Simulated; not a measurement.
Isoelectronic series with 4 electrons, each ion in its NIST ground configuration. All-electron calculation, Dirac Kohn-Sham, PBE, spin-unpolarised, spherical densities, finite nucleus; Fermi nuclear charge, rms radius of each element as measured or else 0.836 A^(1/3) + 0.57 fm. Program: a radial shooting solver on a logarithmic mesh with Libxc functionals. Total energies (hartree) and mean radii <r> (bohr) (* marks an orbital that is empty in some or all of the ions):

ion,configuration,E (hartree),2p1/2*,2s1/2,1s1/2
Rf100+,[He] 2s2,-16251.9041,0.03513,0.04473,0.01120
Db101+,[He] 2s2,-16652.9183,0.03447,0.04399,0.01102
Sg102+,[He] 2s2,-17062.7950,0.03381,0.04326,0.01084
Bh103+,[He] 2s2,-17481.8322,0.03316,0.04253,0.01066
Hs104+,[He] 2s2,-17910.6015,0.03252,0.04181,0.01048
Mt105+,[He] 2s2,-18347.9667,0.03188,0.04111,0.01030
Ds106+,[He] 2s2,-18795.7690,0.03125,0.04041,0.01013

Run times: 7 timed runs behind this took 0.04 to 0.05 s of wall time each (median 0.05 s), on one thread (processor not recorded).
